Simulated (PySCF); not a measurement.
Ga(CO)Et3 (`C[CH2][Ga](<-[C-]#[O+])([CH2]C)[CH2]C`). Theory: PySCF 2.14.0, PBE0-D3(BJ)/def2-SVP geometry optimisation, gas phase.

```
atom  x, y, z in Å
Ga1   -0.0218   -0.1982   -0.4143
C2     0.0583   -0.0631    1.8760
O3    -0.0427   -0.0139    2.9959
C4     1.9331   -0.0879   -0.8183
C5     2.8783   -0.1863    0.3766
H6     2.1186    0.8532   -1.3641
H7     2.1576   -0.8983   -1.5338
H8     3.9414   -0.1709    0.0800
H9     2.7384    0.6511    1.0815
H10    2.7251   -1.1171    0.9494
C11   -1.1461    1.4468   -0.5951
C12   -0.4724    2.7414   -0.1525
H13   -2.1039    1.3027   -0.0656
H14   -1.4174    1.5098   -1.6651
H15   -1.0969    3.6327   -0.3356
H16   -0.2389    2.7378    0.9265
H17    0.4832    2.9051   -0.6770
C18   -0.9293   -1.9808   -0.4290
C19   -2.3334   -2.0108    0.1649
H20   -0.2790   -2.7252    0.0625
H21   -0.9612   -2.2877   -1.4906
H22   -2.8073   -3.0047    0.0903
H23   -2.3370   -1.7405    1.2352
H24   -3.0045   -1.2958   -0.3380
```

Where is the centre of mass (commonest isotopes), and what is the radius of gyration?

Mass 184.038 u; centre at (-0.013, -0.083, 0.116) Å; Rg = √(Σ m r²/M) = 2.101 Å. As Ia + Ib + Ic = 2 Σ m r², the three principal moments sum to 1625.0 u·Å².

What is the longest distance between nuclei?

H8···H22, 7.32 Å; the next longest distance is 7.05 Å.

Work out the bond lengths C5–H8, C5–H9, C11–H14, C19–H22 in Å.

For C5–H8 the difference vector is (1.0631, 0.0154, -0.2966) Å, of length 1.1038 Å. C5–H8 1.104; C5–H9 1.103; C11–H14 1.106; C19–H22 1.104 Å.

Give the dihedral angles Ga1–C4–C5–H10, C11–Ga1–C4–H7, C18–Ga1–C4–H7, H6–C4–C5–H10, C2–Ga1–C11–H13.

Ga1–C4–C5–H10 57° (synclinal); C11–Ga1–C4–H7 -128° (anticlinal); C18–Ga1–C4–H7 32° (synclinal); H6–C4–C5–H10 180° (antiperiplanar); C2–Ga1–C11–H13 -61° (synclinal). Dihedral signs follow IUPAC: positive where, seen along the central bond, the front bond turns clockwise onto the rear one.

What are the angles H8–C5–H9, C4–C5–H8, C12–C11–H13, Ga1–C11–H13, H15–C12–H17, Ga1–C18–H21, C18–C19–H22, C18–C19–H23?

From the scalar product of the two bond vectors; for H8–C5–H9 it is -0.3449 Å² over 1.1038 × 1.1035 Å², cos θ = -0.2832. H8–C5–H9 106.4°; C4–C5–H8 112.6°; C12–C11–H13 110.8°; Ga1–C11–H13 109.7°; H15–C12–H17 107.0°; Ga1–C18–H21 105.5°; C18–C19–H22 112.8°; C18–C19–H23 112.1°.

How far apart are these pairs, which share no bond: H7···H23, H14···H16, H14···H21, H15···H20, H15···H24?

H7···H23 5.346 Å (5 bonds apart); H14···H16 3.101 Å (3 bonds apart); H14···H21 3.829 Å (4 bonds apart); H15···H20 6.423 Å (5 bonds apart); H15···H24 5.285 Å (6 bonds apart).

Write the matrix of distances between heavy atoms (Å, lower triangle).

```
Ga1   0.000
C2    2.296  0.000
O3    3.415  1.126  0.000
C4    1.999  3.282  4.296  0.000
C5    3.006  3.196  3.927  1.527  0.000
C11   2.001  3.136  4.031  3.448  4.451  0.000
C12   2.985  3.502  4.206  3.773  4.481  1.525  0.000
C18   2.000  3.157  4.048  3.454  4.286  3.438  4.752  0.000
C19   2.994  3.527  4.153  4.782  5.526  3.734  5.113  1.525  0.000
```

No frequency check. One conformer, not necessarily the lowest.

On 2 threads of an Intel Xeon Platinum 8259CL at 2.50 GHz, shared host with 96 logical CPUs at a one-minute load of 42, this took 5.5 min wall, 13 min CPU and 1.4 GiB of memory at its peak. That covers the optimisation of the geometry.
